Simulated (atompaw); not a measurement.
## fermium: one change to a PAW (atompaw) potential, before and after

Fm (Z = 100), PAW, made with atompaw 4.2.0.5 (LDA (PW92), scalar-relativistic). Core [Xe] 4f14 5d10 5f11, reference 6s2 6p6 6d1 7s0.5 7p0 (charge +1.5). Waves: 6s (bound): rc 2.25 bohr; 7s (bound): rc 2.95 bohr; 6p (bound): rc 2.90 bohr; 7p (bound, empty): rc 2.95 bohr; 6d (bound): rc 2.95 bohr; 6d channel at -0.1 Ry: rc 2.95 bohr; 6f channel at 0.5 Ry: rc 2.95 bohr. Local part: troulliermartins scheme with l = 4 at 0 Ry, radius 2.40 bohr. Core correction: smooth core density matched at 2.85 bohr. Augmentation charge: besselshape compensation charge, radius 2.80 bohr; PAW radius 2.95 bohr; waves and projectors: custom rrkj gramschmidtortho.

Change: local potential ultrasoft scheme with l = 4 at 0 Ry, radius 2.40 bohr.

Cutoffs: the cutoffs (Ry, on a coarse ladder) from which the occupation-weighted sum of valence levels, in a spherical-Bessel basis at the reference potential, stays within 10 and 1 mRy of its value at 400 Ry; they do not see the model core or the augmentation charge, which bear on the density cutoff.

Q: What does the change do?

A: The potential gets neither clearly harder nor softer (12 Ry and 18 Ry → 12 Ry and 18 Ry); the range in which the d phases agree narrows (upper end 2.4 → 1.2); the range in which the f phases agree widens (upper end 1.0 → 2.0); neither file shows a bound ghost.

| quantity | base | changed |
| --- | --- | --- |
| cutoff, loose | 12 Ry | 12 Ry |
| cutoff, tight | 18 Ry | 18 Ry |
| bound ghosts | none | none |
| s: phases at 2.95 bohr within 0.05 rad from the reference energy up to (Ry; the scan ends near 5) | 0.6 | -0.4 |
| p: phases at 2.95 bohr within 0.05 rad from the reference energy up to (Ry; the scan ends near 5) | 0.2 | 0.1 |
| d: phases at 2.95 bohr within 0.05 rad from the reference energy up to (Ry; the scan ends near 5) | 2.4 | 1.2 |
| f: phases at 2.95 bohr within 0.05 rad from the reference energy up to (Ry; the scan ends near 5) | 1.0 | 2.0 |
| lowest overlap eigenvalue by channel | s 0.30, p 0.68, d 0.76, f 1.00 | s 0.34, p 0.69, d 0.78, f 1.00 |

 The cutoffs see the waves, projectors and local potential, not the compensation charge or the core.

Cost: of two timed runs behind this, the shorter needed 22 s of wall time and the longer 28 s, on one thread (processor not recorded).
